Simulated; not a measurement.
Input (B3LYP/def2-TZVPD):

Input:
```yaml
crystal:
  periodic: [false, false, false]
  atoms:
    - {symbol: C, position_ang: [-2.25150173, 0.16333615, -0.78193884]}
    - {symbol: C, position_ang: [-1.14270559, -0.04616039, 0.00078594]}
    - {symbol: C, position_ang: [0.15474489, 0.14723894, -0.43450615]}
    - {symbol: Cl, position_ang: [1.51284318, -0.12828966, 0.58252851]}
    - {symbol: H, position_ang: [-2.16327956, 0.49956437, -1.80697625]}
    - {symbol: H, position_ang: [-3.24579918, -0.00243630, -0.39424527]}
    - {symbol: H, position_ang: [-1.27785289, -0.38336846, 1.02303415]}
    - {symbol: H, position_ang: [0.40537211, 0.48067638, -1.43084296]}
basis:
  gaussian:
    orbitals: def2-TZVPD
hamiltonian:
  xc: {name: B3LYP}
magnetization: {spin_polarized: true, initial_magnetization: 1}
output: {forces: true}
```

Output:

```
Functional definition: B3LYP
integrals: 0.09 GiB planned
1022 factors; their error is unknown
mean field: 1.19 GiB planned
mean field evaluation 1: about -15688.3577 eV, gradient 4.6e1 eV
mean field evaluation 2: about -15654.1294 eV, gradient 8.0e1 eV
mean field evaluation 4: about -15698.7061 eV, gradient 1.1e1 eV
mean field evaluation 8: about -15699.3514 eV, gradient 1.2e-1 eV
mean field evaluation 16: about -15699.3609 eV, gradient 4.5e-3 eV
mean field -15699.36093543 eV, -576.9408729680 hartree, gradient 4.8e-5 eV, S^2 0.776764; 0 other end points of the search recorded, 0 dependent functions left out
the calculation of the forces begins
reference -15699.36121931 eV, -576.9408834004 hartree; 20, 19 occupied and 173, 174 virtual orbitals, 1022 factors
Total energy: -15699.36121931 eV, -576.9408834004 hartree
Atom 0 at    -2.251502     0.163336    -0.781939 Å, force    -0.019282     0.001956    -0.008413 eV/Å
Atom 1 at    -1.142706    -0.046160     0.000786 Å, force    -0.000704    -0.005431     0.016646 eV/Å
Atom 2 at     0.154745     0.147239    -0.434506 Å, force     0.004816     0.005660    -0.016843 eV/Å
Atom 3 at     1.512843    -0.128290     0.582529 Å, force     0.032159    -0.003013     0.013264 eV/Å
Atom 4 at    -2.163280     0.499564    -1.806976 Å, force    -0.006688     0.002577    -0.008768 eV/Å
Atom 5 at    -3.245799    -0.002436    -0.394245 Å, force    -0.010835    -0.000991     0.001711 eV/Å
Atom 6 at    -1.277853    -0.383368     1.023034 Å, force    -0.010732    -0.002513     0.006414 eV/Å
Atom 7 at     0.405372     0.480676    -1.430843 Å, force     0.011267     0.001754    -0.004009 eV/Å
Dipole moment:    -0.213496     0.035995    -0.137329 e Å
```

It need not be the lowest isomer of its formula.
